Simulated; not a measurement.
Species: Db4+. Configuration: [Hg] 5f14 6p5.75 6d1.25 (fractional occupations, a model configuration).

Method: Dirac Kohn-Sham, BLYP, spin-unpolarised, spherical densities, point nucleus; open shells are shared between the two j in proportion to 2j + 1; computed with a radial shooting solver on a logarithmic mesh with Libxc functionals.

Energy parts (Ry):
| part | energy |
|---|---|
| total | -79582.5848 |
| kinetic | 107816.1185 |
| electron-nucleus | -214819.3819 |
| Hartree | 28658.5707 |
| exchange-correlation | -1237.8921 |

Orbitals (lengths in bohr, moments of r in powers of bohr; <r^-3> diverges for s and p1/2; r(max) is where P^2 peaks):
1s1/2: occ. 2; eigenvalue (Ry) -11897.06; <r> 0.01100; r(max) 0.006165
2s1/2: occ. 2; eigenvalue (Ry) -2346.423; <r> 0.04529; r(max) 0.03895
2p1/2: occ. 2; eigenvalue (Ry) -2269.454; <r> 0.03589; r(max) 0.02651
2p3/2: occ. 4; eigenvalue (Ry) -1711.214; <r^-3> 57770; <r> 0.04810; r(max) 0.03734
3s1/2: occ. 2; eigenvalue (Ry) -618.3925; <r> 0.1191; r(max) 0.1112
3p1/2: occ. 2; eigenvalue (Ry) -583.9431; <r> 0.1110; r(max) 0.1021
3p3/2: occ. 4; eigenvalue (Ry) -450.9136; <r^-3> 15210; <r> 0.1328; r(max) 0.1232
3d3/2: occ. 4; eigenvalue (Ry) -400.3861; <r^-3> 2743; <r> 0.1136; r(max) 0.09369
3d5/2: occ. 6; eigenvalue (Ry) -375.9937; <r^-3> 1928; <r> 0.1197; r(max) 0.09903
4s1/2: occ. 2; eigenvalue (Ry) -171.6549; <r> 0.2564; r(max) 0.2464
4p1/2: occ. 2; eigenvalue (Ry) -155.6652; <r> 0.2530; r(max) 0.2416
4p3/2: occ. 4; eigenvalue (Ry) -118.7688; <r^-3> 4314; <r> 0.2937; r(max) 0.2810
4d3/2: occ. 4; eigenvalue (Ry) -94.69676; <r^-3> 751.0; <r> 0.2862; r(max) 0.2672
4d5/2: occ. 6; eigenvalue (Ry) -88.38484; <r^-3> 510.8; <r> 0.2975; r(max) 0.2777
4f5/2: occ. 6; eigenvalue (Ry) -56.67718; <r^-3> 135.5; <r> 0.2782; r(max) 0.2295
4f7/2: occ. 8; eigenvalue (Ry) -54.87474; <r^-3> 124.3; <r> 0.2835; r(max) 0.2340
5s1/2: occ. 2; eigenvalue (Ry) -43.39068; <r> 0.5149; r(max) 0.4964
5p1/2: occ. 2; eigenvalue (Ry) -36.63431; <r> 0.5281; r(max) 0.5048
5p3/2: occ. 4; eigenvalue (Ry) -26.65054; <r^-3> 1158; <r> 0.6119; r(max) 0.5815
5d3/2: occ. 4; eigenvalue (Ry) -17.05816; <r^-3> 176.5; <r> 0.6598; r(max) 0.6089
5d5/2: occ. 6; eigenvalue (Ry) -15.60968; <r^-3> 117.3; <r> 0.6872; r(max) 0.6320
6s1/2: occ. 2; eigenvalue (Ry) -9.09857; <r> 1.106; r(max) 1.021
6p1/2: occ. 1.91667; eigenvalue (Ry) -6.95317; <r> 1.208; r(max) 1.093
6p3/2: occ. 3.83333; eigenvalue (Ry) -5.22269; <r^-3> 188.1; <r> 1.449; r(max) 1.300
5f5/2: occ. 6; eigenvalue (Ry) -4.77646; <r^-3> 19.46; <r> 0.8812; r(max) 0.7157
5f7/2: occ. 8; eigenvalue (Ry) -4.52917; <r^-3> 17.35; <r> 0.9057; r(max) 0.7308
6d3/2: occ. 0.5; eigenvalue (Ry) -2.90481; <r^-3> 17.23; <r> 1.911; r(max) 1.634
7s1/2: occ. 0; eigenvalue (Ry) -2.81265; <r> 2.514; r(max) 2.329
6d5/2: occ. 0.75; eigenvalue (Ry) -2.76648; <r^-3> 11.15; <r> 2.002; r(max) 1.716
7p1/2: occ. 0; eigenvalue (Ry) -2.27971; <r> 2.842; r(max) 2.636
7p3/2: occ. 0; eigenvalue (Ry) -1.96402; <r^-3> 37.89; <r> 3.246; r(max) 3.068
6f5/2: occ. 0; eigenvalue (Ry) -1.26137; <r^-3> 0.7451; <r> 3.612; r(max) 3.205
6f7/2: occ. 0; eigenvalue (Ry) -1.25182; <r^-3> 0.7145; <r> 3.652; r(max) 3.246

The highest occupied level is 6d5/2 at -37.640 eV. The configuration is held as typed, so some empty levels lie below it. The density falls to 0.001 e/bohr^3 at r = 3.33 bohr. Summed over all electrons, <r^2> = 45.05 bohr^2, which gives a Langevin (diamagnetic) susceptibility term of -35.7 x 10^-6 cm^3/mol.

Cost: the calculation behind this took 0.38 s of wall time on one thread (processor not recorded).
